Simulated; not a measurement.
Two members of one family (Series BMe2X), computed with an electronic-structure code in the gas phase. The two geometries come from different levels. Binding counts from free atoms in the multiplicity of their measured ground term, without zero-point energy. A dash marks a value that wasn't run or was left out as unsound. The structures are stationary points that may keep the symmetry of their start. Remarks come from the PBE and PBE0 runs and from stability tests at other levels; not every state was tested. HOMO above LUMO (over both spins in singlets and doublets, within one spin in higher multiplets; at PBE or PBE0), or a gap under 0.15 eV within one spin, warns that the state may not be the lowest or that an electron is smeared out.

First: BMe2(NH2) (singlet, charge 0, PBE0-D4/def2-SVP geometry).

```tsv
atom	x (Å)	y (Å)	z (Å)
B1	0.134	0.077	-0.120
C2	-1.308	-0.272	-0.672
H3	-1.447	-0.061	-1.745
H4	-2.077	0.295	-0.117
H5	-1.542	-1.337	-0.503
C6	0.504	-0.207	1.394
H7	1.527	0.092	1.676
H8	0.393	-1.283	1.619
H9	-0.199	0.314	2.067
N10	1.087	0.644	-0.974
H11	0.908	0.844	-1.950
H12	2.021	0.893	-0.674
```

```
              level  HOMO (eV)  LUMO (eV)  gap (eV)  vertical IE (eV)  binding per atom (eV)
    PBE-D4/def2-SVP      -6.47       0.45      6.92                 –                   4.11
r2SCAN-D4/def2-TZVP      -6.95       0.61      7.56             10.16                   4.02
 B3LYP-D4/def2-TZVP      -7.83       0.48      8.31                 –                   4.03
   PBE0-D4/def2-SVP      -7.91       1.47      9.38                 –                   4.06
  PBE0-D4/def2-TZVP      -8.07       0.82      8.89             10.35                   4.03
```

Remarks: gap within one spin near zero at PBE or PBE0 (+1 doublet).

Second: BMe2(SiH3) (singlet, charge 0, PBE-D4/def2-SVP geometry).

Cartesian coordinates in Å:
```
B 0.185 0.042 0.043
C 1.201 -0.897 0.783
H 2.267 -0.601 0.695
H 1.086 -1.979 0.567
H 0.932 -0.792 1.864
C 0.603 1.482 -0.424
H 1.005 1.320 -1.457
H 1.441 1.924 0.156
H -0.215 2.222 -0.534
Si -1.724 -0.579 -0.335
H -2.714 0.285 0.414
H -2.012 -2.014 0.031
H -2.056 -0.413 -1.802
```

Question: What does the change do? Estimate second minus first.

Answer: 
```
              level  Δ HOMO (eV)  Δ LUMO (eV)  Δ gap (eV)  Δ vertical IE (eV)  Δ binding per atom (eV)
    PBE-D4/def2-SVP         0.11        -2.67       -2.78                   –                    -0.39
r2SCAN-D4/def2-TZVP         0.29        -2.62       -2.90               -0.71                    -0.34
 B3LYP-D4/def2-TZVP         0.38        -2.02       -2.40                   –                    -0.35
   PBE0-D4/def2-SVP         0.31        -2.76       -3.07                   –                    -0.36
  PBE0-D4/def2-TZVP         0.45        -2.18       -2.63               -0.75                    -0.35
```

Wall times: PBE-D4/def2-SVP single point (2 runs, 12 to 13 atoms), 0.7 s each; PBE0-D4/def2-SVP single point (2 runs, 12 to 13 atoms), 0.7 to 0.75 s each; B3LYP-D4/def2-TZVP single point (2 runs, 12 to 13 atoms), 1.4 to 2.3 s each; PBE0-D4/def2-TZVP single point (6 runs, 12 to 13 atoms), 1.6 to 8 s each; r2SCAN-D4/def2-TZVP single point (6 runs, 12 to 13 atoms), 2.2 to 6.5 s each; PBE0-D4/def2-SVP relaxation (12 atoms), 12 s; PBE-D4/def2-SVP relaxation (13 atoms), 14 s. They ran on 4 threads of Arm Neoverse V1 or Arm Neoverse V2. Launch command: `dft run in.yaml --threads 4 --pin off --events-out ev --progress --plain --max-ram 3916MiB`. The times give a sense of scale, and aren't a controlled comparison. The hosts were shared with other jobs. The program was a development build.
